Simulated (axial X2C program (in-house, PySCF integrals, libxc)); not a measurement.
## Worked dissociation energy of RgH: HF, with spin–orbit coupling

Calculated with an axial X2C code built on PySCF integrals. Two-component (2c) means X2C with spin–orbit coupling and atomic mean-field two-electron Coulomb and Gaunt terms. Basis: Rg dyall-cv3z [14s16p12d8f4g], H dyall-v3z [6s2p1d] (cores contracted in-house); Gaussian nuclei, density fitting, unrestricted open shells. Masses: Rg 282 u (mass number), H 1.008 u.

Molecular state: Ω = 0 (closed shell).

* E(Rg) (2M_J = 1): -46087.153618 hartree
* E(H) (2M_J = 1): -0.500004 hartree
* E(RgH) at Re: -46087.709265 hartree
* ωe: 2760.1 cm⁻¹
* ωexe: 40.5 cm⁻¹

(1) Work out De and D0.

The state is one determinant whose occupation by symmetry is held fixed; it was picked as the lowest of a PBE0 search that is not exhaustive. The closed shell is kept restricted, so the energy runs too high when the bond is stretched far. Dissociation energies refer to the lowest single-determinant-based atoms at the same level and basis.

Hartree–Fock lacks correlation and underbinds, often by eV.

Each atomic determinant is the lowest at this level and need not be a pure J level. Totals compare only within one Hamiltonian and basis.

Answers

(1) De = -46087.153618 + (-0.500004) − (-46087.709265) = 0.05564 hartree = 1.514 eV. The zero-point energy is ωe/2 − ωexe/4 = 1370 cm⁻¹ = 0.170 eV, so D0 = 1.344 eV.

Run time: a run of the calculation behind this (2 atoms in its input) needed 5.8 s of wall time on one thread of Intel Xeon at 2.3 GHz. The host was shared with other jobs.
